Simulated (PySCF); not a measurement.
Geometries of 3 isomers of C3H10SSi2, from PySCF, PBE0-D3(BJ)/def2-SVP geometry optimisation, gas phase. One conformer each, no zero-point energy, no frequencies.

Question: Which is lowest in electronic energy at this level?
A.
```xyz
16
angstrom
C      3.739    0.436   -0.014
C      2.768   -0.255    0.594
Si     1.204   -0.770   -0.274
S     -0.435    0.211    0.722
Si    -2.096   -0.804   -0.203
C     -3.654    0.032    0.408
H      3.667    0.735   -1.066
H      4.653    0.737    0.510
H      2.893   -0.520    1.652
H      0.992   -2.249   -0.203
H      1.281   -0.363   -1.710
H     -2.076   -2.253    0.166
H     -1.978   -0.711   -1.691
H     -4.545   -0.439   -0.036
H     -3.649    1.098    0.135
H     -3.728   -0.044    1.504
```
B.
```xyz
16
angstrom
Si     3.996    0.129   -0.566
S      2.250    1.049    0.278
Si     0.758   -0.377   -0.346
C     -0.893    0.308    0.195
C     -2.135    0.093   -0.637
C     -1.998   -0.603    0.675
H      3.890    0.033   -2.053
H      4.202   -1.244   -0.014
H      5.147    1.001   -0.196
H      1.040   -1.709    0.275
H      0.825   -0.560   -1.831
H     -0.828    1.277    0.703
H     -2.841    0.924   -0.717
H     -2.048   -0.501   -1.552
H     -1.816   -1.682    0.674
H     -2.609   -0.260    1.514
```
C.
```xyz
16
angstrom
C     -3.156    0.047    0.638
C     -2.212   -0.721    0.087
C     -0.971   -1.193    0.771
Si     0.503   -0.142    0.236
S      2.267   -1.018    1.119
Si     3.732    0.411    0.469
H     -4.024    0.380    0.065
H     -3.095    0.365    1.684
H     -2.318   -1.009   -0.967
H     -0.746   -2.244    0.524
H     -1.057   -1.118    1.867
H      0.624   -0.130   -1.254
H      0.337    1.265    0.707
H      3.837    0.441   -1.021
H      3.392    1.783    0.950
H      5.030   -0.028    1.056
```

Answer: A. That is `C=C[SiH2]S[SiH2]C`, 7.4 kcal/mol below the next.

```
            SMILES                      atoms numbered as above       E (Eh)  relative (kcal/mol)  relative (kJ/mol)  dipole (D)
 C=C[SiH2]S[SiH2]C   [CH2:1]=[CH:2][SiH2:3][S:4][SiH2:5][CH3:6]  -1096.63797                  0.0                0.0        0.34
 C=CC[SiH2]S[SiH3]   [CH2:1]=[CH:2][CH2:3][SiH2:4][S:5][SiH3:6]  -1096.62624                  7.4               30.8        0.88
[SiH3]S[SiH2]C1CC1  [SiH3:1][S:2][SiH2:3][CH:4]1[CH2:5][CH2:6]1  -1096.62133                 10.4               43.7        1.28
```

As drawn, the lowest has a C=C bond outside aromatic rings, which the highest lacks; the highest has a three-membered ring, which the lowest lacks.

Run times: 3 timed runs behind this (PBE0-D3(BJ)/def2-SVP geometry optimisation; inputs of 16 atoms) took 33 to 99 s of wall time each, on one thread (processor not recorded).
